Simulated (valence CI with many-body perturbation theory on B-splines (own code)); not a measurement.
# E1 line list for Pa⁸⁴⁺

Method: valence CI with perturbative core correlation (CI+MBPT): five valence electrons over a frozen Dirac-Fock core [He], a basis of 9 s, 9 p, 8 d, 6 f, 3 g, 1 h functions for each j, with the one-electron correlation potential Σ1 (screened to all orders), the two-electron term Σ2, the three-electron term Σ3, Breit, model QED; selected single and double excitations, second order for the rest (own B-spline code, finite nucleus).

The last digits are not significant, and no measured levels were compared; by estimate large intervals hold to a few tenths of a per cent, small ones and those within an open d or f shell to about a per cent. Among the levels kept, up to 1300 cm⁻¹ of a level comes from second order outside the variational space, and about a tenth of that is noise between levels of different J, which matters for small intervals.

Lines 151 to 200 of 264 in falling wavelength, among levels below 19117 eV, chosen from the strongest by gf and those to the six lowest levels. Wavelengths and rates use the calculated energies. Electric multipoles are in the length gauge, E1 and E2 with the static RPA response of the core. Weak lines are less certain than strong ones. Lines between different terms over intervals too small for the method are left out, as are lines whose strength nearly cancels. The highest levels of a list are the least certain.

Levels are named by their leading jj configuration (3d3/2^4 stands for four electrons in 3d with j = 3/2), which in mixed levels can hold well under half, so a name can repeat and another be missing. Letters in brackets count levels of one name in rising energy.

| λ vac (nm) | Upper | Lower | A (s⁻¹) | S (a.u.) with core polarisation | S without |
| --- | --- | --- | --- | --- | --- |
| 0.09345 | (2s^2 2p1/2 2p3/2 3s) J=5/2 | (2s^2 2p1/2 2p3/2^2) J=3/2 | 2.27e+13 | 5.48e-05 | 5.48e-05 |
| 0.09338 | (2s^2 2p1/2 2p3/2 3s) J=3/2 [b] | (2s^2 2p1/2 2p3/2^2) J=3/2 | 8.24e+13 | 1.33e-04 | 1.32e-04 |
| 0.09294 | (2s 2p1/2^2 2p3/2 3s) J=3/2 [b] | (2s 2p1/2^2 2p3/2^2) J=5/2 | 4.60e+13 | 7.29e-05 | 7.28e-05 |
| 0.09017 | (2s 2p1/2^2 2p3/2 3p1/2) J=3/2 [a] | (2s^2 2p1/2 2p3/2^2) J=1/2 | 1.12e+11 | 1.62e-07 | 1.62e-07 |
| 0.08968 | (2s 2p1/2^2 2p3/2 3p1/2) J=5/2 | (2s^2 2p1/2 2p3/2^2) J=5/2 | 2.02e+11 | 4.31e-07 | 4.31e-07 |
| 0.08967 | (2s 2p1/2^2 2p3/2 3p1/2) J=3/2 [a] | (2s^2 2p1/2 2p3/2^2) J=5/2 | 5.95e+10 | 8.47e-08 | 8.46e-08 |
| 0.08954 | (2s 2p1/2^2 2p3/2 3p1/2) J=5/2 | (2s^2 2p1/2 2p3/2^2) J=3/2 | 3.04e+10 | 6.46e-08 | 6.44e-08 |
| 0.08953 | (2s 2p1/2^2 2p3/2 3p1/2) J=3/2 [a] | (2s^2 2p1/2 2p3/2^2) J=3/2 | 1.26e+12 | 1.79e-06 | 1.79e-06 |
| 0.08941 | (2s 2p1/2^2 2p3/2 3p1/2) J=1/2 | (2s^2 2p1/2 2p3/2^2) J=1/2 | 1.06e+11 | 7.45e-08 | 7.45e-08 |
| 0.08941 | (2s 2p1/2^2 2p3/2 3p1/2) J=3/2 [b] | (2s^2 2p1/2 2p3/2^2) J=1/2 | 3.19e+11 | 4.50e-07 | 4.50e-07 |
| 0.08937 | (2s^2 2p1/2 2p3/2 3p3/2) J=1/2 [a] | (2s 2p1/2^2 2p3/2^2) J=1/2 | 7.44e+11 | 5.24e-07 | 5.24e-07 |
| 0.08934 | (2s^2 2p1/2 2p3/2 3p3/2) J=3/2 [a] | (2s 2p1/2^2 2p3/2^2) J=1/2 | 9.90e+10 | 1.39e-07 | 1.39e-07 |
| 0.08911 | (2s^2 2p1/2 2p3/2 3p3/2) J=3/2 [b] | (2s 2p1/2^2 2p3/2^2) J=1/2 | 1.28e+11 | 1.78e-07 | 1.78e-07 |
| 0.08892 | (2s 2p1/2^2 2p3/2 3p1/2) J=3/2 [b] | (2s^2 2p1/2 2p3/2^2) J=5/2 | 5.59e+11 | 7.76e-07 | 7.76e-07 |
| 0.08885 | (2s^2 2p1/2 2p3/2 3p3/2) J=1/2 [b] | (2s 2p1/2^2 2p3/2^2) J=1/2 | 2.80e+11 | 1.94e-07 | 1.94e-07 |
| 0.08879 | (2s 2p1/2^2 2p3/2 3p1/2) J=1/2 | (2s^2 2p1/2 2p3/2^2) J=3/2 | 2.35e+11 | 1.62e-07 | 1.62e-07 |
| 0.08878 | (2s 2p1/2^2 2p3/2 3p1/2) J=3/2 [b] | (2s^2 2p1/2 2p3/2^2) J=3/2 | 4.45e+11 | 6.15e-07 | 6.15e-07 |
| 0.08849 | (2s^2 2p1/2 2p3/2 3p3/2) J=5/2 [a] | (2s 2p1/2^2 2p3/2^2) J=5/2 | 6.12e+11 | 1.26e-06 | 1.26e-06 |
| 0.08842 | (2s^2 2p1/2 2p3/2 3p3/2) J=3/2 [a] | (2s 2p1/2^2 2p3/2^2) J=5/2 | 2.81e+11 | 3.84e-07 | 3.84e-07 |
| 0.08840 | (2s^2 2p1/2 2p3/2 3p3/2) J=7/2 | (2s 2p1/2^2 2p3/2^2) J=5/2 | 4.16e+10 | 1.14e-07 | 1.14e-07 |
| 0.08820 | (2s^2 2p1/2 2p3/2 3p3/2) J=3/2 [b] | (2s 2p1/2^2 2p3/2^2) J=5/2 | 6.39e+10 | 8.66e-08 | 8.65e-08 |
| 0.08815 | (2s^2 2p1/2 2p3/2 3p3/2) J=5/2 [b] | (2s 2p1/2^2 2p3/2^2) J=5/2 | 1.53e+11 | 3.10e-07 | 3.10e-07 |
| 0.08582 | (2s 2p1/2^2 2p3/2 3d3/2) J=3/2 [a] | (2s 2p1/2^2 2p3/2^2) J=1/2 | 2.30e+14 | 2.86e-04 | 2.87e-04 |
| 0.08577 | (2s 2p1/2^2 2p3/2 3d3/2) J=1/2 [a] | (2s 2p1/2^2 2p3/2^2) J=1/2 | 1.34e+14 | 8.31e-05 | 8.32e-05 |
| 0.08528 | (2s^2 2p1/2 2p3/2 3d3/2) J=3/2 [a] | (2s^2 2p1/2 2p3/2^2) J=1/2 | 1.37e+14 | 1.67e-04 | 1.67e-04 |
| 0.08522 | (2s^2 2p1/2 2p3/2 3d3/2) J=1/2 [a] | (2s^2 2p1/2 2p3/2^2) J=1/2 | 2.03e+14 | 1.24e-04 | 1.24e-04 |
| 0.08516 | (2s 2p1/2^2 2p3/2 3d3/2) J=3/2 [b] | (2s 2p1/2^2 2p3/2^2) J=3/2 | 3.00e+14 | 3.66e-04 | 3.66e-04 |
| 0.08516 | (2s 2p1/2^2 2p3/2 3d3/2) J=3/2 [b] | (2s 2p1/2^2 2p3/2^2) J=1/2 | 7.96e+13 | 9.70e-05 | 9.70e-05 |
| 0.08515 | (2s 2p1/2^2 2p3/2 3d3/2) J=5/2 [b] | (2s 2p1/2^2 2p3/2^2) J=3/2 | 9.70e+13 | 1.77e-04 | 1.77e-04 |
| 0.08507 | (2s 2p1/2^2 2p3/2 3d3/2) J=1/2 [b] | (2s 2p1/2^2 2p3/2^2) J=3/2 | 3.38e+14 | 2.06e-04 | 2.06e-04 |
| 0.08506 | (2s 2p1/2^2 2p3/2 3d3/2) J=1/2 [b] | (2s 2p1/2^2 2p3/2^2) J=1/2 | 3.03e+14 | 1.84e-04 | 1.84e-04 |
| 0.08504 | (2s^2 2p1/2 2p3/2 3d3/2) J=3/2 [b] | (2s^2 2p1/2 2p3/2^2) J=1/2 | 2.23e+14 | 2.71e-04 | 2.71e-04 |
| 0.08502 | (2s 2p1/2^2 2p3/2 3d3/2) J=5/2 [a] | (2s 2p1/2^2 2p3/2^2) J=5/2 | 3.22e+14 | 5.85e-04 | 5.86e-04 |
| 0.08497 | (2s 2p1/2^2 2p3/2 3d3/2) J=3/2 [a] | (2s 2p1/2^2 2p3/2^2) J=5/2 | 5.58e+14 | 6.76e-04 | 6.77e-04 |
| 0.08496 | (2s^2 2p1/2 2p3/2 3d3/2) J=1/2 [b] | (2s^2 2p1/2 2p3/2^2) J=1/2 | 1.51e+14 | 9.13e-05 | 9.13e-05 |
| 0.08496 | (2s 2p1/2^2 2p3/2 3d3/2) J=7/2 | (2s 2p1/2^2 2p3/2^2) J=5/2 | 1.19e+14 | 2.87e-04 | 2.87e-04 |
| 0.08491 | (2s^2 2p1/2^2 3d3/2) J=3/2 | (2s^2 2p1/2^2 2p3/2) J=3/2 | 6.05e+14 | 7.31e-04 | 7.31e-04 |
| 0.08484 | (2s^2 2p1/2 2p3/2 3d3/2) J=5/2 [a] | (2s^2 2p1/2 2p3/2^2) J=5/2 | 3.35e+14 | 6.06e-04 | 6.06e-04 |
| 0.08483 | (2s^2 2p1/2 2p3/2 3d3/2) J=3/2 [a] | (2s^2 2p1/2 2p3/2^2) J=5/2 | 9.93e+13 | 1.20e-04 | 1.20e-04 |
| 0.08474 | (2s^2 2p1/2 2p3/2 3d3/2) J=7/2 | (2s^2 2p1/2 2p3/2^2) J=5/2 | 1.38e+14 | 3.32e-04 | 3.32e-04 |
| 0.08471 | (2s^2 2p1/2 2p3/2 3d3/2) J=5/2 [a] | (2s^2 2p1/2 2p3/2^2) J=3/2 | 1.28e+12 | 2.31e-06 | 2.31e-06 |
| 0.08471 | (2s^2 2p1/2 2p3/2 3d3/2) J=3/2 [a] | (2s^2 2p1/2 2p3/2^2) J=3/2 | 3.95e+14 | 4.74e-04 | 4.74e-04 |
| 0.08465 | (2s^2 2p1/2 2p3/2 3d3/2) J=1/2 [a] | (2s^2 2p1/2 2p3/2^2) J=3/2 | 3.70e+14 | 2.21e-04 | 2.21e-04 |
| 0.08464 | (2s^2 2p1/2 2p3/2 3d3/2) J=5/2 [b] | (2s^2 2p1/2 2p3/2^2) J=5/2 | 4.78e+13 | 8.59e-05 | 8.59e-05 |
| 0.08460 | (2s^2 2p1/2 2p3/2 3d3/2) J=3/2 [b] | (2s^2 2p1/2 2p3/2^2) J=5/2 | 5.18e+14 | 6.20e-04 | 6.20e-04 |
| 0.08451 | (2s^2 2p1/2 2p3/2 3d3/2) J=5/2 [b] | (2s^2 2p1/2 2p3/2^2) J=3/2 | 1.47e+14 | 2.62e-04 | 2.62e-04 |
| 0.08448 | (2s^2 2p1/2 2p3/2 3d3/2) J=3/2 [b] | (2s^2 2p1/2 2p3/2^2) J=3/2 | 2.54e+13 | 3.02e-05 | 3.02e-05 |
| 0.08440 | (2s^2 2p1/2 2p3/2 3d3/2) J=1/2 [b] | (2s^2 2p1/2 2p3/2^2) J=3/2 | 2.91e+14 | 1.73e-04 | 1.73e-04 |
| 0.08432 | (2s 2p1/2^2 2p3/2 3d3/2) J=3/2 [b] | (2s 2p1/2^2 2p3/2^2) J=5/2 | 1.06e+14 | 1.25e-04 | 1.25e-04 |
| 0.08430 | (2s 2p1/2^2 2p3/2 3d3/2) J=5/2 [b] | (2s 2p1/2^2 2p3/2^2) J=5/2 | 1.09e+14 | 1.94e-04 | 1.94e-04 |

Cost: the run behind this took 2.8 min of wall time on one thread of Arm Neoverse V1. The host was shared with other jobs.
